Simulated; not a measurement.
Results of a calculation; reference values are marked as such.
Neutral dubnium inside a hard spherical wall (all orbitals vanish at R), configuration held at [Rn] 5f14 6d3 7s2 and not refilled when levels cross. Level of theory: scalar-relativistic Kohn-Sham, LDA (Slater exchange, VWN5 correlation), spin-polarised, spherical densities, finite nucleus; open shells are filled with parallel spins first (spin-orbit coupling, left out, can overturn this in heavy ions); Fermi nuclear charge, rms radius 5.96 fm (estimated from 0.836 A^(1/3) + 0.57 fm) (a radial shooting solver on a logarithmic mesh with Libxc functionals). Eigenvalues in eV for spin up, with the zero of energy where the potential of the charges vanishes at infinity; a dash marks a level that is unbound or too diffuse for the functional's potential to be trusted. A positive occupied level is held by the wall or, in an anion where self-interaction has pushed it up, behind a barrier. The pressure on the wall is -dE/dV.

| R (bohr) | E (hartree) | kinetic (hartree) | e(6p) | e(5f) | e(7s) | e(6d) | e(7p, empty) | e(7d, empty) | pressure (GPa) |
|---|---|---|---|---|---|---|---|---|---|
| free | -39429.6503 | 49606.051 | -37.393 | -23.485 | -7.000 | -3.602 | -1.462 | - | 0 |
| 20 | -39429.6503 | 49606.051 | -37.393 | -23.485 | -7.000 | -3.602 | -1.462 | 0.830 | < 0.0001 |
| 12 | -39429.6502 | 49606.052 | -37.387 | -23.479 | -6.995 | -3.597 | -1.426 | 1.959 | 0.000876 |
| 10 | -39429.6498 | 49606.056 | -37.350 | -23.441 | -6.969 | -3.565 | -1.312 | 2.914 | 0.0133 |
| 7 | -39429.6332 | 49606.186 | -36.706 | -22.771 | -6.462 | -3.000 | -0.070 | 7.418 | 0.974 |
| 6 | -39429.5935 | 49606.437 | -35.781 | -21.797 | -5.629 | -2.157 | 1.604 | 11.613 | 4.46 |
| 3 | -39426.5353 | 49619.796 | -19.255 | -3.289 | 26.009 | 18.866 | 51.985 | 89.814 | 1360 |
| 2 | -39406.6641 | 49698.802 | 30.591 | 43.987 | 155.76 | 89.570 | 219.81 | 294.90 | 32100 |
| 1.5 | -39342.1668 | 49929.565 | 156.93 | 131.77 | 449.76 | 255.25 | 564.67 | 679.42 | 273000 |

Time and hardware: 9 timed runs behind this needed 0.31 to 0.38 s of wall time each (median 0.35 s), on one thread (processor not recorded).
